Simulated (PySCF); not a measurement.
Isomers of C5H14SSi, one conformer each; single-point electronic energies without zero-point terms and without any empirical dispersion term.

Level: PBE0/pcSseg-1 in PySCF, non-relativistic, each on one gas-phase PBE0-D3(BJ)/def2-SVP geometry that isn't relaxed in the solvent. The solvent is an IEF-PCM continuum (van der Waals radii × 1.2). Only the electrostatic response of the medium enters.

```json
{"isomer": "`CC[C@H](C)S[SiH2]C`", "relative energy, gas (kcal/mol)": "0.0", "dipole (D)": "1.05"}
{"isomer": "`CS[SiH2]C(C)(C)C`", "relative energy, gas (kcal/mol)": "5.6", "dipole (D)": "1.03"}
{"isomer": "`CC(C)(C)CS[SiH3]`", "relative energy, gas (kcal/mol)": "9.5", "dipole (D)": "1.54"}
{"isomer": "`CC(C)CCS[SiH3]`", "relative energy, gas (kcal/mol)": "11.1", "dipole (D)": "1.90"}
{"isomer": "`CC[C@@H](C)CS[SiH3]`", "relative energy, gas (kcal/mol)": "11.7", "dipole (D)": "1.83"}
{"isomer": "`CCCCCS[SiH3]`", "relative energy, gas (kcal/mol)": "11.9", "dipole (D)": "1.84"}
```

How do the relative energies look in tetrahydrofuran (ε = 7.426)?

```json
{"isomer": "`CC[C@H](C)S[SiH2]C`", "relative energy, solvent (kcal/mol)": "0.0", "E(solvent) − E(gas) (kcal/mol)": "-2.3", "dipole in solvent (D)": "1.51"}
{"isomer": "`CS[SiH2]C(C)(C)C`", "relative energy, solvent (kcal/mol)": "5.5", "E(solvent) − E(gas) (kcal/mol)": "-2.4", "dipole in solvent (D)": "1.45"}
{"isomer": "`CC(C)(C)CS[SiH3]`", "relative energy, solvent (kcal/mol)": "9.8", "E(solvent) − E(gas) (kcal/mol)": "-2.0", "dipole in solvent (D)": "2.10"}
{"isomer": "`CC(C)CCS[SiH3]`", "relative energy, solvent (kcal/mol)": "11.2", "E(solvent) − E(gas) (kcal/mol)": "-2.2", "dipole in solvent (D)": "2.38"}
{"isomer": "`CC[C@@H](C)CS[SiH3]`", "relative energy, solvent (kcal/mol)": "12.0", "E(solvent) − E(gas) (kcal/mol)": "-2.0", "dipole in solvent (D)": "2.35"}
{"isomer": "`CCCCCS[SiH3]`", "relative energy, solvent (kcal/mol)": "12.0", "E(solvent) − E(gas) (kcal/mol)": "-2.2", "dipole in solvent (D)": "2.30"}
```

The order is unchanged, ties at the printed digit aside. Conformers: `[CH3:1][CH2:2][C@H:3]([CH3:4])[S:5][SiH2:6][CH3:7]` with C1–C2–C3–C4 -172°, C2–C3–S5–Si6 -144°, C3–S5–Si6–C7 -179°; `[CH3:1][S:2][SiH2:3][C:4]([CH3:5])([CH3:6])[CH3:7]` with C1–S2–Si3–C4 180°; `[CH3:1][C:2]([CH3:3])([CH3:4])[CH2:5][S:6][SiH3:7]` with C2–C5–S6–Si7 -177°; `[CH3:1][CH:2]([CH3:3])[CH2:4][CH2:5][S:6][SiH3:7]` with C1–C2–C4–C5 64°, C2–C4–C5–S6 -178°, C4–C5–S6–Si7 -68°; `[CH3:1][CH2:2][C@@H:3]([CH3:4])[CH2:5][S:6][SiH3:7]` with C1–C2–C3–C4 -63°, C2–C3–C5–S6 173°, C3–C5–S6–Si7 -67°; `[CH3:1][CH2:2][CH2:3][CH2:4][CH2:5][S:6][SiH3:7]` with C1–C2–C3–C4 177°, C2–C3–C4–C5 66°, C3–C4–C5–S6 -178°, C4–C5–S6–Si7 -70°. The gains span 0.4 kcal/mol, the gas-phase energies 11.9 kcal/mol.

Timing: 12 timed runs behind this (PBE0/pcSseg-1 NMR shielding; inputs of 21 atoms) took 61 to 90 s of wall time each (median 71 s), on one thread of Arm Neoverse N1 or Intel Xeon at 2.5 GHz. The hosts were shared with other jobs.
